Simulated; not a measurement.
CoCp(CO)2 (C₇H₅CoO₂). Charge 0, multiplicity 3. Geometry PBE-D4/def2-SVP; atoms count from 1.

```xyz
15

Co    0.082    0.919   -0.127
C    -1.152   -0.887    0.638
C     0.246   -1.117    0.854
C     0.888   -1.176   -0.428
C    -0.088   -0.873   -1.423
C    -1.352   -0.683   -0.758
H    -1.916   -0.788    1.419
H     0.729   -1.294    1.823
H     1.954   -1.362   -0.605
H     0.086   -0.828   -2.505
H    -2.309   -0.461   -1.246
C    -0.671    2.035    1.094
O    -1.017    2.741    1.949
C     1.724    1.662   -0.354
O     2.795    2.111   -0.331
```

At PBE0-D4/def2-TZVP a singlet of charge 0 lies 0.66 eV below the triplet, each at its own geometry.

(1) Estimate the Mulliken populations from the PBE0/def2-TZVP orbitals of the program.

(2) Where does the spin sit?

(3) And the Mayer bond orders between bonded heavy atoms (over 0.3)?

## Answers

(1) 
```
atom  charge (e)  spin (α − β)  d electrons
 Co1        0.43          1.80         7.69
  C2       -0.18          0.15            –
  C3       -0.16         -0.05            –
  C4       -0.20          0.12            –
  C5       -0.17          0.02            –
  C6       -0.17          0.01            –
  H7        0.13         -0.01            –
  H8        0.13          0.00            –
  H9        0.13         -0.01            –
 H10        0.13          0.00            –
 H11        0.13          0.00            –
 C12       -0.01          0.02            –
 O13       -0.08         -0.04            –
 C14       -0.02          0.02            –
 O15       -0.08         -0.04            –
```
Mulliken values and Mayer orders depend strongly on the basis.

(2) Summed by element: Co 1.80, C 0.29, H -0.02, O -0.08, of 2 unpaired in all. Largest on single atoms: Co1 1.80, C2 0.15, C4 0.12.

(3) Co1–C12 0.88 (1.82 Å); Co1–C14 0.89 (1.82 Å); C2–C3 1.27 (1.43 Å); C2–C6 1.30 (1.42 Å); C3–C4 1.26 (1.43 Å); C4–C5 1.29 (1.43 Å); C5–C6 1.25 (1.44 Å); C12–O13 2.29 (1.16 Å); C14–O15 2.29 (1.16 Å).
